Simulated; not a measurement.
CHF, SMILES `[CH]F` (charge 0, multiplicity 3).

Cartesian coordinates (Å):
SMILES: [CH]F
```xyz
3

C     -0.0998     0.3800     0.0000
F      1.0960    -0.1421     0.0000
H     -0.9963    -0.2379     0.0000
```
Charge 0, spin multiplicity 3.

Question: Give the CASSCF energy and the corrected energy for the program with frozen-core SC-NEVPT2@CASSCF(2e,2o)/cc-pVTZ // PBE0-D3(BJ)/def2-TZVP.

Answer: 
The CASSCF energy comes out as -137.8169 Ha, the same as the ROHF energy, since a triplet with two electrons in two orbitals is a single configuration with both orbitals singly occupied. The corrected energy is -138.1795 Ha.
